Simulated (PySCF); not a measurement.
CH3BO, neutral, multiplicity 1. Atoms are numbered in the order given.

```xyz
6

B      0.0000     0.0000    -1.3296
H     -1.0163    -0.5868    -1.6486
H      0.0000     1.1735    -1.6486
H      1.0163    -0.5868    -1.6486
O      0.0000     0.0000     1.3182
C      0.0000     0.0000     0.1747
```

Geometry: PBE-D3(BJ)/def2-TZVP. The isomer is the one that the SMILES or the coordinates give; other isomers of the formula were not compared.

Level of theory: PBE/pcSseg-2 in PySCF.

GIAO shieldings, no solvent; atoms alike by connectivity are averaged. δ = σ(ref) − σ: ¹¹B against BF3 (σ = 83.1 ppm); ¹H against TMS (σ = 31.47 ppm); ¹⁷O against H2O (σ = 327.5 ppm); ¹³C against TMS (σ = 181.4 ppm), references at their B3LYP-D3(BJ)/def2-TZVP geometries, non-relativistic.

Q: Estimate the chemical shifts. (An estimate is asked for; the answer gives what the named calculation found.)

A: 
```json
[
 {"nucleus": "¹¹B", "atoms": "B1", "count": "1", "δ (ppm)": "-76.1"},
 {"nucleus": "¹H", "atoms": "H2, H3, H4", "count": "3", "δ (ppm)": "1.71"},
 {"nucleus": "¹⁷O", "atoms": "O5", "count": "1", "δ (ppm)": "367.7"},
 {"nucleus": "¹³C", "atoms": "C6", "count": "1", "δ (ppm)": "197.4"}
]
```
